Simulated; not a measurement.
Reactions of C₂H₈Cl₂N₂Si₂, SMILES `N[SiH](Cl)C=C[SiH](N)Cl`.

Computed with an electronic-structure code on PBE0-D4/def2-TZVP structures; ΔE is electronic, products minus reactants. CBS: MP2 limit from def2 TZ/QZ plus the TZ coupled-cluster correction, frozen cores. This one scheme is used for every species. Double bonds are as drawn, so ΔE can hold a change between cis and trans. Each species was taken in one conformer, which may not be the lowest.

Question: Order these by ΔE at CCSD(T)/CBS, lowest first. (Estimate.)
A. `N[Si@H](Cl)/C=C\[Si@@H](N)Cl` + `N[SiH3]` → `N[SiH](Cl)N[SiH3]` + `C=C[SiH](N)Cl`
B. `N[Si@H](Cl)/C=C\[Si@@H](N)Cl` + `CCl` → `N[SiH](Cl)CCl` + `C=C[SiH](N)Cl`
C. `N[Si@H](Cl)/C=C\[Si@@H](N)Cl` + silanol → `N[SiH](Cl)O[SiH3]` + `C=C[SiH](N)Cl`
D. `N[Si@H](Cl)/C=C\[Si@@H](N)Cl` + HCl → `N[SiH](Cl)Cl` + `C=C[SiH](N)Cl`

Answer: C (-128.3 kJ/mol), D (-99.1 kJ/mol), A (-80.5 kJ/mol), B (+1.4 kJ/mol).

Largest T1 diagnostic: 0.011, for `N[Si@H](Cl)/C=C\[Si@@H](N)Cl`.

Wall times of runs on species here: PBE0-D4/def2-TZVP vibrational analysis (9 runs), 1.5 s to 3.2 min each. They ran on 2 to 4 threads of AMD EPYC 7R13 or Arm Neoverse V2 (where recorded), plus one NVIDIA H100 GPU for 2 of the runs. Some shared hosts and GPUs; development build.
